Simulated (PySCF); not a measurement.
Geometries of 3 isomers of C5H4F2, from PBE0-D3(BJ)/def2-SVP geometry optimisation, gas phase (PySCF 2.14.0). One conformer each, no zero-point energy, no frequencies.

Question: Which isomer lies lowest at this level?
A.
```xyz
11
angstrom
C      2.052   -1.416    0.045
C      1.135   -0.626   -0.034
C      0.026    0.265   -0.137
C      0.152    1.588   -0.314
C     -1.336   -0.386   -0.044
F     -2.315    0.536   -0.124
F     -1.462   -1.027    1.137
H      2.873   -2.105    0.121
H      1.136    2.053   -0.383
H     -0.736    2.218   -0.394
H     -1.488   -1.126   -0.850
```
B.
```xyz
11
angstrom
C      2.403   -0.692   -0.063
C      1.271   -0.256   -0.089
C     -0.073    0.216   -0.121
C     -0.314    1.535   -0.183
F     -1.543    2.024   -0.209
C     -1.188   -0.791   -0.073
F     -1.106   -1.549    1.064
H      3.405   -1.077   -0.033
H      0.462    2.304   -0.228
H     -1.119   -1.465   -0.944
H     -2.160   -0.274   -0.097
```
C.
```xyz
11
angstrom
C      2.464    0.013   -0.006
C      1.023    0.124   -0.121
C     -0.184    0.217   -0.220
C     -1.590    0.332   -0.341
F     -2.045    1.222   -1.232
C     -2.495   -0.370    0.355
F     -2.129   -1.269    1.254
H      2.962    0.635   -0.767
H      2.794   -1.027   -0.150
H      2.811    0.347    0.984
H     -3.573   -0.247    0.227
```

Answer: A. That is `FC(F)C(C#C)=C`, 3.0 kcal/mol below the next.

```json
{"SMILES": "C#CC(=C)C(F)F", "atoms numbered as above": "[CH:1]#[C:2][C:3](=[CH2:4])[CH:5]([F:6])[F:7]", "E (Eh)": "-391.81641", "relative (kcal/mol)": "0.0", "relative (kJ/mol)": "0.0", "dipole (D)": "1.83"}
{"SMILES": "CC#C/C(F)=C\\F", "atoms numbered as above": "[CH3:1][C:2]#[C:3]/[C:4]([F:5])=[CH:6]\\[F:7]", "E (Eh)": "-391.81168", "relative (kcal/mol)": "3.0", "relative (kJ/mol)": "12.4", "dipole (D)": "1.46"}
{"SMILES": "C#C/C(=C/F)CF", "atoms numbered as above": "[CH:1]#[C:2]/[C:3](=[CH:4]/[F:5])[CH2:6][F:7]", "E (Eh)": "-391.80420", "relative (kcal/mol)": "7.7", "relative (kJ/mol)": "32.0", "dipole (D)": "1.77"}
```

As drawn, the lowest has two fluorines on one carbon, which the highest lacks.

Time and hardware: 3 timed runs behind this (PBE0-D3(BJ)/def2-SVP geometry optimisation; inputs of 11 atoms) took 41 s of wall time each, on one thread of various AMD EPYC, Arm Neoverse and Intel Xeon processors. The hosts were shared with other jobs, which can slow a run.
